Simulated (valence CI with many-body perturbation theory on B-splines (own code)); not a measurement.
**E1 line list for Hs XCIV**

Level of theory: valence CI with perturbative core correlation (CI+MBPT): five valence electrons over a frozen Dirac-Fock core [Ne], radial functions for each j: 9 s, 9 p, 8 d, 6 f, 3 g, 1 h, with the one-electron correlation potential Σ1 (screened to all orders), the two-electron term Σ2, the three-electron term Σ3, Breit, model QED; selected single and double excitations, second order for the rest (own B-spline code, finite nucleus).

The last digits are not significant, and no measured levels were compared; by estimate large intervals hold to a few tenths of a per cent, small ones and those within an open d or f shell to about a per cent. Among the levels kept, up to 620 cm⁻¹ of a level comes from second order outside the variational space, and about a tenth of that is noise between levels of different J, which matters for small intervals.

Lines 51 to 100 of 224 in falling wavelength, among levels below 3792.9 eV, chosen from the strongest by gf and those to the six lowest levels. Wavelengths and rates use the calculated energies. Electric multipoles are in the length gauge, E1 and E2 with the static RPA response of the core. Weak lines are less certain than strong ones. Lines between different terms over intervals too small for the method are left out, as are lines whose strength nearly cancels. The highest levels of a list are the least certain.

Levels are named by their leading jj configuration (3d3/2^4 stands for four electrons in 3d with j = 3/2), which in mixed levels can hold well under half, so a name can repeat and another be missing. Letters in brackets count levels of one name in rising energy.

```tsv
λ vac (nm)	Upper	Lower	A (s⁻¹)	S (a.u.)
3.443	(3s^2 3p1/2 3d3/2^2) J=5/2	(3s^2 3p1/2 3p3/2 3d3/2) J=3/2 [b]	1.50e+10	1.81e-03
3.432	(3s 3p1/2^2 3p3/2 3d3/2) J=3/2 [b]	(3s^2 3p1/2 3p3/2 3d3/2) J=1/2 [b]	5.17e+10	4.13e-03
3.426	(3s^2 3p1/2 3d3/2 3d5/2) J=9/2	(3s^2 3p1/2 3p3/2 3d5/2) J=7/2 [b]	6.92e+09	1.37e-03
3.410	(3s^2 3p1/2 3d3/2 3d5/2) J=5/2 [b]	(3s^2 3p1/2 3p3/2 3d5/2) J=5/2 [b]	1.10e+10	1.29e-03
3.405	(3s 3p1/2^2 3d3/2^2) J=5/2	(3s^2 3p1/2 3d3/2^2) J=5/2	4.90e+10	5.73e-03
3.399	(3s 3p1/2^2 3d3/2^2) J=5/2	(3s 3p1/2^2 3p3/2 3d3/2) J=3/2 [b]	5.77e+10	6.71e-03
3.393	(3s^2 3p1/2 3p3/2 3d3/2) J=3/2 [b]	(3s^2 3p1/2 3p3/2^2) J=5/2	9.49e+10	7.32e-03
3.372	(3s 3p1/2^2 3p3/2 3d5/2) J=7/2 [a]	(3s^2 3p1/2 3p3/2 3d5/2) J=7/2 [a]	1.35e+10	2.05e-03
3.366	(3s 3p1/2^2 3p3/2 3d5/2) J=7/2 [b]	(3s^2 3p1/2 3p3/2 3d5/2) J=9/2	9.96e+10	1.50e-02
3.364	(3s^2 3p1/2 3p3/2 3d3/2) J=5/2 [a]	(3s^2 3p1/2 3p3/2^2) J=3/2	2.35e+09	2.64e-04
3.352	(3s^2 3p1/2 3p3/2 3d3/2) J=7/2	(3s^2 3p1/2 3p3/2^2) J=5/2	7.30e+09	1.09e-03
3.342	(3s^2 3p1/2 3p3/2 3d3/2) J=1/2 [a]	(3s^2 3p1/2 3p3/2^2) J=3/2	1.38e+09	5.09e-05
3.331	(3s 3p1/2^2 3p3/2 3d3/2) J=3/2 [b]	(3s^2 3p1/2 3p3/2 3d3/2) J=5/2 [a]	5.95e+10	4.34e-03
3.325	(3s^2 3p1/2 3d3/2^2) J=5/2	(3s^2 3p1/2 3p3/2 3d3/2) J=5/2 [a]	1.19e+10	1.29e-03
3.314	(3s 3p1/2^2 3p3/2 3d3/2) J=3/2 [a]	(3s 3p1/2^2 3p3/2^2) J=5/2	4.64e+10	3.33e-03
3.289	(3s^2 3p1/2 3d3/2 3d5/2) J=5/2 [a]	(3s^2 3p1/2 3p3/2 3d5/2) J=3/2 [a]	1.50e+10	1.58e-03
3.288	(3s^2 3p1/2^2 3d3/2) J=3/2	(3s^2 3p1/2^2 3p3/2) J=3/2	3.13e+10	2.19e-03
3.267	(3s^2 3p1/2 3p3/2 3d3/2) J=1/2 [b]	(3s^2 3p1/2 3p3/2^2) J=3/2	1.54e+10	5.29e-04
3.262	(3s 3p1/2^2 3d3/2^2) J=1/2	(3s 3p1/2^2 3p3/2 3d3/2) J=1/2 [b]	8.75e+10	3.00e-03
3.257	(3s 3p1/2^2 3p3/2 3d3/2) J=1/2 [b]	(3s^2 3p1/2 3p3/2 3d3/2) J=3/2 [b]	1.56e+11	5.30e-03
3.252	(3s^2 3p1/2 3p3/2 3d3/2) J=3/2 [b]	(3s^2 3p1/2 3p3/2^2) J=3/2	1.17e+09	7.95e-05
3.245	(3s^2 3p1/2 3d3/2^2) J=1/2	(3s^2 3p1/2 3p3/2 3d3/2) J=1/2 [c]	4.75e+10	1.60e-03
3.237	(3s 3p1/2^2 3p3/2 3d3/2) J=3/2 [b]	(3s^2 3p1/2 3p3/2 3d3/2) J=3/2 [a]	1.52e+10	1.02e-03
3.223	(3s 3p1/2^2 3p3/2 3d5/2) J=3/2 [b]	(3s^2 3p1/2 3p3/2 3d5/2) J=5/2 [a]	2.16e+10	1.43e-03
3.208	(3s 3p1/2^2 3p3/2 3d5/2) J=7/2 [b]	(3s^2 3p1/2 3p3/2 3d5/2) J=7/2 [a]	4.36e+10	5.68e-03
3.207	(3s 3p1/2^2 3d3/2^2) J=3/2	(3s 3p1/2^2 3p3/2 3d3/2) J=3/2 [a]	3.80e+10	2.47e-03
3.199	(3s 3p1/2^2 3d3/2^2) J=5/2	(3s 3p1/2^2 3p3/2 3d3/2) J=7/2	2.30e+10	2.23e-03
3.191	(3s^2 3p1/2 3d3/2 3d5/2) J=3/2 [a]	(3s^2 3p1/2 3p3/2 3d5/2) J=5/2 [a]	1.85e+10	1.19e-03
3.176	(3s 3p1/2^2 3p3/2 3d3/2) J=7/2	(3s 3p1/2^2 3p3/2^2) J=5/2	1.68e+10	2.13e-03
3.089	(3s 3p1/2^2 3d3/2^2) J=1/2	(3s 3p1/2^2 3p3/2 3d3/2) J=3/2 [b]	3.56e+10	1.04e-03
3.088	(3s^2 3p1/2 3d3/2 3d5/2) J=7/2 [a]	(3s^2 3p1/2 3p3/2 3d5/2) J=7/2 [a]	1.08e+10	1.26e-03
3.088	(3s 3p1/2^2 3p3/2 3d3/2) J=5/2 [b]	(3s^2 3p1/2 3p3/2 3d3/2) J=7/2	4.50e+10	3.92e-03
3.080	(3s^2 3p1/2 3d3/2 3d5/2) J=9/2	(3s^2 3p1/2 3p3/2 3d5/2) J=9/2	3.60e+10	5.19e-03
3.051	(3s 3p1/2^2 3d3/2^2) J=5/2	(3s 3p1/2^2 3p3/2 3d3/2) J=5/2 [a]	1.72e+10	1.45e-03
2.961	(3s^2 3p1/2 3d3/2^2) J=3/2	(3s^2 3p1/2 3p3/2 3d3/2) J=5/2 [b]	2.80e+10	1.43e-03
2.961	(3s 3p1/2^2 3p3/2 3d3/2) J=5/2 [b]	(3s^2 3p1/2 3p3/2 3d3/2) J=5/2 [a]	1.66e+10	1.27e-03
2.907	(3s^2 3p1/2 3p3/2 3d3/2) J=1/2 [c]	(3s^2 3p1/2 3p3/2^2) J=1/2	1.03e+10	2.50e-04
2.902	(3s^2 3p1/2 3p3/2 3d3/2) J=5/2 [b]	(3s^2 3p1/2 3p3/2^2) J=5/2	9.18e+09	6.65e-04
2.851	(3s^2 3p1/2 3p3/2 3d3/2) J=3/2 [c]	(3s^2 3p1/2 3p3/2^2) J=1/2	4.13e+09	1.89e-04
2.844	(3s^2 3p1/2 3d3/2 3d5/2) J=5/2 [c]	(3s^2 3p1/2 3p3/2 3d5/2) J=7/2 [b]	1.61e+10	1.10e-03
2.798	(3s^2 3p1/2 3p3/2 3d3/2) J=5/2 [b]	(3s^2 3p1/2 3p3/2^2) J=3/2	2.29e+09	1.49e-04
2.687	(3s^2 3p1/2 3p3/2 3d3/2) J=3/2 [c]	(3s^2 3p1/2 3p3/2^2) J=5/2	1.98e+10	7.58e-04
2.644	(3s^2 3p1/2 3p3/2 3d3/2) J=1/2 [c]	(3s^2 3p1/2 3p3/2^2) J=3/2	2.17e+10	3.97e-04
2.598	(3s^2 3p1/2 3p3/2 3d3/2) J=3/2 [c]	(3s^2 3p1/2 3p3/2^2) J=3/2	2.39e+09	8.28e-05
2.596	(3s^2 3p1/2 3d3/2 3d5/2) J=7/2 [b]	(3s^2 3p1/2 3p3/2 3d5/2) J=9/2	1.39e+10	9.59e-04
1.701	(3s 3p1/2^2 3p3/2 3d5/2) J=3/2 [a]	(3s^2 3p1/2 3p3/2 3d3/2) J=3/2 [c]	1.65e+11	1.61e-03
1.681	(3s 3p1/2^2 3p3/2 3d5/2) J=3/2 [a]	(3s^2 3p1/2 3p3/2 3d3/2) J=1/2 [c]	9.21e+10	8.64e-04
1.641	(3s 3p1/2^2 3p3/2 3d5/2) J=7/2 [a]	(3s^2 3p1/2 3p3/2 3d3/2) J=5/2 [b]	1.01e+11	1.76e-03
1.613	(3s^2 3p1/2 3d3/2 3d5/2) J=5/2 [b]	(3s^2 3p1/2 3p3/2 3d3/2) J=3/2 [c]	9.42e+10	1.17e-03
1.605	(3s 3p1/2^2 3p3/2 3d5/2) J=1/2	(3s^2 3p1/2 3p3/2 3d3/2) J=1/2 [c]	2.32e+11	9.46e-04
```

Cost: the calculation behind this needed 2.8 min of wall time on one thread of Arm Neoverse V1. The host was shared with other jobs.
